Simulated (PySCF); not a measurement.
C4H8F2Ge.
Cartesian coordinates in Å at the GFN2-xTB level; atoms count from 1:
```xyz
15
C4H8F2Ge angstrom
F      0.6049   -0.1928   -1.7801
C      1.0709   -0.4224   -0.4921
C      0.0571   -1.3193    0.2068
C     -1.3135   -0.6280    0.1516
Ge    -0.8934    1.3175    0.1202
C      1.0583    0.9213    0.2175
F      1.8693    1.8346   -0.4190
H      2.0655   -0.8683   -0.5921
H      0.0240   -2.2954   -0.2787
H      0.3832   -1.4583    1.2385
H     -1.9380   -0.9333    0.9888
H     -1.8333   -0.9107   -0.7630
H     -1.3845    2.1185    1.2958
H     -1.2307    2.0333   -1.1472
H      1.4558    0.8113    1.2310
```

PySCF, density fitting, gas phase, GFN2-xTB geometry. The standard run uses grid level 2 after a coarse-grid start, the def2-universal JK fitting basis (with tight functions added where the orbital basis needs them), an energy threshold of 1e-9 Eh and DIIS. The changed runs have no coarse-grid stage.

Question: Standard PBE0/pcSseg-1: E = -2433.015924 Eh, HOMO -7.833 eV, LUMO 0.728 eV, dipole 2.908 D, 11 cycles (coarse-grid cycles included). What changes at PBE0/pcSseg-1 with: energy threshold 1e-07 Eh?

Answer: E = -2433.015924 Eh (0.000 mEh), HOMO -7.833 eV (0.000), LUMO 0.728 eV (0.000), dipole 2.908 D (0.000), 8 SCF cycles. The result matches the standard run within 0.02 mEh and 0.003 eV; such settings steer the iterations and don't enter the energy expression.

The cycles:
```
cycle   1  E = -2432.9078239284  dE =  1.304e-01  |g| = 1.043e+00  |ddm| = 3.502e+00
cycle   2  E = -2432.8228523112  dE =  8.497e-02  |g| = 1.249e+00  |ddm| = 1.306e+00
cycle   3  E = -2433.0118472999  dE = -1.890e-01  |g| = 1.616e-01  |ddm| = 8.682e-01
cycle   4  E = -2433.0153570155  dE = -3.510e-03  |g| = 6.454e-02  |ddm| = 1.221e-01
cycle   5  E = -2433.0159115749  dE = -5.546e-04  |g| = 7.323e-03  |ddm| = 4.475e-02
cycle   6  E = -2433.0159226546  dE = -1.108e-05  |g| = 2.656e-03  |ddm| = 8.566e-03
cycle   7  E = -2433.0159242992  dE = -1.645e-06  |g| = 5.669e-04  |ddm| = 2.561e-03
cycle   8  E = -2433.0159243740  dE = -7.481e-08  |g| = 1.470e-04  |ddm| = 6.901e-04
```

Of two timed runs behind this (PBE0/pcSseg-1 NMR shielding; inputs of 15 atoms), the shorter took 29 s of wall time and the longer 46 s, on one thread of Intel Xeon Platinum 8488C. The hosts were shared with other jobs, which can slow a run.
